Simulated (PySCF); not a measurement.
Calculated elemental compositions, with the atomic weights C 12.011, O 15.999, Si 28.085, H 1.008, Cl 35.450, Ge 72.630, S 32.060, N 14.007, B 10.810.

**Question.** A compound of molar mass 146.29 g/mol holds 38.40 % silicon, 21.87 % oxygen, 32.84 % carbon and 6.89 % hydrogen by mass. What is its formula?

**Answer.** Per cent/100 × molar mass / atomic weight: Si 2.00, O 2.00, C 4.00, H 10.00. So C4H10O2Si2, 2 times the empirical formula C2H5OSi. One species with this formula is `O([Si@@H](O)C#C[SiH3])CC`.

**Question.** A compound of molar mass 108.60 g/mol holds 4.64 % hydrogen, 22.12 % carbon, 25.86 % silicon, 32.64 % chlorine and 14.73 % oxygen by mass. What is its formula?

**Answer.** Atoms of each element: H 5.00, C 2.00, Si 1.00, Cl 1.00, O 1.00. So C2H5ClOSi. One species with this formula is `C=C(Cl)O[SiH3]`.

**Question.** A compound of molar mass 213.82 g/mol holds 33.97 % germanium, 14.99 % sulfur, 6.55 % nitrogen, 3.30 % hydrogen, 33.70 % carbon and 7.48 % oxygen by mass. What is its formula?

**Answer.** Per cent/100 × molar mass / atomic weight: Ge 1.00, S 1.00, N 1.00, H 7.00, C 6.00, O 1.00. So C6H7GeNOS. One species with this formula is `[GeH3][O]C1=CSC2=C1NC=C2`.

**Question.** A compound of molar mass 204.71 g/mol holds 3.94 % hydrogen, 10.56 % boron, 35.20 % carbon, 34.63 % chlorine and 15.66 % sulfur by mass. What is its formula?

**Answer.** Per cent/100 × molar mass / atomic weight: H 8.00, B 2.00, C 6.00, Cl 2.00, S 1.00. So C6H8B2Cl2S. One species with this formula is `CB(C)C1=CC(B(Cl)Cl)=CS1`.

Cost: 4 timed runs behind this (inputs of 10 to 19 atoms) took 9.5 s to 7.2 min of wall time each, on one thread of Arm Neoverse N1 or Arm Neoverse V1 (where recorded). Some hosts were shared, so the times are rough.
